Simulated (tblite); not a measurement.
Species: C4H4F4O2.
Structure used (GFN2-xTB), in Å, numbered top down from 1:
```
atom  x, y, z in Å
F1     2.6722   -0.1330    0.2798
C2     1.6674   -0.0350   -0.6695
O3     1.0845    1.1874   -0.5864
C4     0.1414    1.0942    0.4685
C5    -0.2366   -0.4049    0.4618
C6    -1.6308   -0.6453   -0.1318
F7    -1.7464   -0.1696   -1.3713
F8    -2.5658   -0.0295    0.6116
F9    -1.9508   -1.9373   -0.1644
O10    0.7245   -0.9956   -0.3936
H11    2.1406   -0.2022   -1.6414
H12   -0.6932    1.7562    0.2373
H13    0.6008    1.3781    1.4204
H14   -0.2084   -0.8640    1.4568
```

Level: GFN2-xTB in tblite, geometry and Hessian alike; calculated harmonic values, unscaled, isolated species. Errors from tens to a few hundred cm⁻¹ against measured bands are possible. One conformer, not necessarily the lowest.

Harmonic wavenumbers (cm⁻¹): 44.6, 54.2, 122.4, 176.3, 219.0, 312.6, 363.9, 464.5, 479.8, 512.4, 543.7, 607.4, 755.3, 779.3, 835.2, 903.1, 984.3, 996.3, 1014.2, 1025.1, 1073.4, 1079.0, 1104.7, 1114.7, 1154.4, 1186.4, 1204.8, 1235.1, 1269.9, 1282.1, 1289.1, 1453.2, 2933.2, 2949.2, 2990.2, 3008.4.

A = 2881, B = 891.4, C = 828.2 MHz; mass 160.015 u (most abundant isotopes); point group C1, symmetry number 1.

Problem. Zero-point energy?

Solution. Half the sum of the wavenumbers: 18761 cm⁻¹ = 53.64 kcal/mol.

Problem. Entropy at 200 K, 1 bar (ideal gas, RRHO, classical rotation)?

Solution. Translation 39.16, rotation 28.21, vibration 16.09: S = 83.5 cal/(mol K).

Problem. And Cp and H(200 K) − H(0)?

Solution. Cp = 24.53 cal/(mol K), of which vibrations give 16.58 (their classical limit is 36 R = 71.5); H(200 K) − H(0) = 3.28 kcal/mol without the zero-point energy, 1.69 from vibrations.

Problem. How do the functions run with temperature in this model?

Solution. 
```csv
T (K),S (cal/(mol K)),Cp (cal/(mol K)),H − H(0) (kcal/mol),G − H(0) (kcal/mol),ln q(vib)
100,69.6,16.5,1.23,-5.73,1.70
300,95.1,33.4,6.17,-22.35,5.97
500,116.0,48.6,14.48,-43.51,10.22
800,141.9,61.1,31.18,-82.35,16.35
1000,156.1,65.8,43.90,-112.18,20.11
```

q(vib) and H(0) count from the zero-point level.

Problem. What must be added to the electronic energy to get the Gibbs energy at 200 K and 1 bar?

Solution. ZPE + [H(200 K) − H(0)] − T·S = 53.64 + 3.28 − 16.69 = 40.23 kcal/mol.

Problem. Which modes carry the vibrational entropy at 200 K?

Solution. 44.6 cm⁻¹: 4.25; 54.2 cm⁻¹: 3.87; 122.4 cm⁻¹: 2.30; 176.3 cm⁻¹: 1.64; 219.0 cm⁻¹: 1.28; 312.6 cm⁻¹: 0.75 cal/(mol K); the other 30 give 2.00 together.

Hindered rotation and anharmonicity are outside this model. Other conformers, if any are populated, would add a mixing term that is left out. The structure is chiral; the term R ln 2 for an equal mix with its mirror image is left out.

The GFN2-xTB harmonic vibrations run behind this (14 atoms in its input) took 0.66 s on one thread of Arm Neoverse N1. The host was shared with other jobs, which can slow a run.
